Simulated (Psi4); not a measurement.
IRb, triplet, at the geometry of the source list (a higher spin typed on purpose: for a closed-shell molecule this is an excited state) (core potentials on I, Rb), with bond 1-2 at 1.5 times its length.

The Psi4 input:
```
memory 2 GB

molecule {
0 3
  Rb   -2.17920000   -1.54800000   -1.85660000
  I     1.08960000    0.77400000    0.92830000
}

set basis def2-svp
set reference uhf
set stability_analysis follow
set scf_type pk

energy('scf')
print_variables()
```

Problem. What does this run give for the dipole moment, nuclear repulsion energy, total energy, number of basis functions?

Solution. 
```
Item                             Result
-------------------------  ------------
dipole moment                    1.65 D
nuclear repulsion energy     24.3893 Eh
total energy               -320.4513 Eh
number of basis functions            50
```

These values belong to the state on which the SCF converged, which isn't shown to be the lowest.
